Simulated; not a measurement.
Ideal-gas functions of `CB(F)BCl` at 400 K and 1 bar, from a frequency run at PBE0-D4/def2-TZVP.

Molar mass 92.12 g/mol, point group C1 (symmetry number 1), electronic degeneracy 1, moments of inertia 71.735, 261.216, 301.194 u Å². Harmonic wavenumbers (cm⁻¹, unscaled): 50, 61, 127, 209, 355, 462, 625, 758, 843, 848, 859, 1031, 1173, 1302, 1329, 1438, 1454, 2624, 3029, 3099, 3137.

Use S(trans) = R[1.5 ln M + 2.5 ln T − 1.1517]; rotational temperatures θ = 24.2544 K / I; S(rot) = R[ln(√π/σ · √(T³/θAθBθC)) + 1.5]; for each mode x = 1.438777 ν̃/T, S = R[x/(eˣ − 1) − ln(1 − e⁻ˣ)] and H = RT x/(eˣ − 1); 1 cm⁻¹ = 0.0119627 kJ/mol; R = 8.31446 J/(mol·K).

Problem. By hand: the entropy, in J/(mol·K).

Solution. Translation 171.4. Rotation: θ = 0.3381, 0.0929, 0.0805 K, giving 116.8. Vibration, mode by mode: 22.59, 20.94, 14.90, 10.88, 6.82, 4.99, 3.13, 2.15, 1.69, 1.66, 1.61, 0.98, 0.65, 0.44, 0.41, 0.29, 0.28, 0.01, 0.00, 0.00, 0.00, in all 94.4. Electronic 0.0. Sum 382.6 J/(mol·K).

Problem. By hand: H − E and G − E in kJ/mol, counted from the electronic energy.

Solution. Zero-point energy ½ × 24813 × 0.0119627 = 148.4; thermal vibration 17.8; translation, rotation and pV give 4 RT = 13.3. H − E = 179.5 kJ/mol, and G − E = 179.5 − 400 × 382.6/1000 = 26.5 kJ/mol.

Vibration gives 25 % of the entropy, 58.4 J/(mol·K) of it from the modes under 150 cm⁻¹: soft modes count most, and the harmonic formula is weakest for them. The sum counts one conformer and one mirror image; others add a mixing term.

Wall times of runs on this molecule (9 atoms): PBE0-D4/def2-TZVP vibrational analysis, 3.1 min; PBE0-D4/def2-TZVP relaxation, 5.4 min. They ran on 2 threads of Arm Neoverse V1. The hosts were shared, and the program was a development build.
